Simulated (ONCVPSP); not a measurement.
U, ONCV: configuration errors across variants

```
Element                 : U
Generator               : ONCVPSP 4.0.1
Type                    : optimised norm-conserving Vanderbilt (ONCV)
Functional              : PBE
Relativity              : scalar-relativistic
Frozen core             : [Xe] 4f14 5d10
Valence charge          : 14
Reference configuration : 5f3 6s2 6p6 6d1 7s1.75 7p0.25
Partial waves           : 6s+7s: rc 2.70 bohr, ncon 4, nbas 8, qcut 4.3 1/bohr, 3 projectors, debl 3.4 Ha; 6p+7p: rc 3.40 bohr, ncon 4, nbas 9, qcut 4 1/bohr, 2 projectors; 6d: rc 3.10 bohr, ncon 5, nbas 9, qcut 3.2 1/bohr, 2 projectors, debl 3.7 Ha; 5f: rc 1.60 bohr, ncon 3, nbas 7, qcut 10.5 1/bohr, 2 projectors, debl 2.3 Ha
Local potential         : polynomial inside 1.40 bohr (lpopt 5, dvloc0 0 Ha)
Core correction         : none
```

All-electron excitation energies from the reference (eV): (1) 5f3 6s2 6p6 6d1 7s2 7p0 -0.777; (2) 5f3 6s2 6p6 6d1 7s1 7p0 5.930; (3) 5f3 6s2 6p6 6d1 7s0 7p0 17.978; (4) 5f3 6s2 6p6 6d1 7s0 7p1 9.928.

Errors AE − PS in meV (a dash: test not solved or not reliable):

```tsv
change	(1)	(2)	(3)	(4)	bound ghosts	GHOST(+) flags above zero
base	+0.4	-3.5	-9.1	-4.6	none	s, p, d
d: debl 0.15	+0.4	-3.5	-9.3	-4.7	none	s, p, d
d: debl 0.25	+0.4	-3.5	-9.3	-4.7	none	s, p, d
d: debl 0.55	+0.4	-3.5	-9.3	-4.7	none	s, p
d: debl 0.9	+0.4	-3.5	-9.3	-4.7	none	s, p, d
d: debl 1.45	+0.4	-3.5	-9.3	-4.7	none	s, p, d
d: debl 2.1	+0.4	-3.5	-9.2	-4.7	none	s, p
d: debl 3.2	+0.4	-3.5	-9.1	-4.6	none	s, p, d
d: debl 4.5	+0.4	-3.5	-9.0	-4.6	none	s, p, d
```

Question: Give the same row for: d: debl 0.4.

Answer: +0.4, -3.5, -9.3, -4.7; bound ghosts: none; GHOST(+) flags above zero: s, p, d.

Run times: 10 timed runs behind this took 6.3 to 6.5 s of wall time each (median 6.3 s), on one thread (processor not recorded).
